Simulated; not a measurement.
C$_{3}$H$_{12}$AsGa, charge -2, singlet, at the geometry of the source list (a state made from the parent by changing its charge) (a gas-phase anion, which may not be bound at this level); CAM-B3LYP/3-21G run with an electronic-structure code.

The program was given this input:
Input:
```yaml
crystal:
  periodic: [false, false, false]
  atoms:
    - {symbol: Ga, position_ang: [-0.54990000, 0.39840000, 0.51300000]}
    - {symbol: C, position_ang: [0.12500000, 2.23830000, -0.06980000]}
    - {symbol: H, position_ang: [0.98540000, 2.14620000, -0.74050000]}
    - {symbol: H, position_ang: [0.44240000, 2.84140000, 0.78660000]}
    - {symbol: H, position_ang: [-0.64780000, 2.80210000, -0.60220000]}
    - {symbol: C, position_ang: [0.22780000, -0.49340000, 2.18020000]}
    - {symbol: H, position_ang: [0.59520000, 0.24510000, 2.89970000]}
    - {symbol: H, position_ang: [1.06950000, -1.14340000, 1.91950000]}
    - {symbol: H, position_ang: [-0.51690000, -1.11110000, 2.69180000]}
    - {symbol: C, position_ang: [-2.14280000, -0.44760000, -0.45040000]}
    - {symbol: H, position_ang: [-2.88170000, 0.30630000, -0.74000000]}
    - {symbol: H, position_ang: [-2.65240000, -1.18480000, 0.17830000]}
    - {symbol: H, position_ang: [-1.82330000, -0.95790000, -1.36510000]}
    - {symbol: As, position_ang: [1.53560000, -1.08990000, -1.39220000]}
    - {symbol: H, position_ang: [2.21200000, -0.51120000, -2.59660000]}
    - {symbol: H, position_ang: [1.19220000, -2.30060000, -2.20100000]}
    - {symbol: H, position_ang: [2.82980000, -1.73790000, -1.01120000]}
basis:
  gaussian:
    orbitals: 3-21G.json
hamiltonian:
  xc: cam_b3lyp
total_charge: -2
```
The basis file holds 3-21G in the JSON format of the Basis Set Exchange.

**Question.** Predict the main parts of the log of this run.

**Answer.** 
```
Functional definition: CAM-B3LYP
1020 factors; integrals over basis functions are off by at most 9.3e-4 eV
400 factors; integrals over basis functions are off by at most 4.9e-6 eV
mean field evaluation 1: about -115948.6603 eV, gradient 3.6e1 eV
mean field evaluation 2: about -115940.9403 eV, gradient 5.2e1 eV
mean field evaluation 4: about -115950.0627 eV, gradient 2.2e1 eV
mean field evaluation 8: about -115954.2688 eV, gradient 1.4e0 eV
mean field evaluation 16: about -115954.3722 eV, gradient 1.3e-1 eV
mean field evaluation 32: about -115954.3732 eV, gradient 5.7e-5 eV
mean field -115954.37319190 eV, -4261.2446181053 hartree, gradient 2.3e-5 eV, S^2 0.000000; 2 other end points of the search recorded, 0 dependent functions left out
reference -115954.37334498 eV, -4261.2446237307 hartree; 48, 48 occupied and 49, 49 virtual orbitals, 1020 factors
Total energy: -115954.37334498 eV, -4261.2446237307 hartree
```
